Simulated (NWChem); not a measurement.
```tsv
	SMILES	formula	geometry optimised at
A	Br[SiH2]Br	SiH2Br2	PBE0/def2-SVP
B	[SH][Ga]([SH])[F]	GaH2S2F	PBE0/def2-SVP
C	[GaH]([Cl])[Cl]	GaHCl2	PBE-D3(BJ)/def2-SVP
D	F[Se](F)(F)F	SeF4	PBE0/def2-SVP
```

**Question.** Rank by vertical ionisation energy (ΔSCF), lowest first, as NWChem gives it at B3LYP/aug-cc-pVDZ. Flexible species stand in one conformer each, which need not be the lowest.

**Answer.** B (9.93 eV), A (10.57 eV), C (11.31 eV), D (12.98 eV)
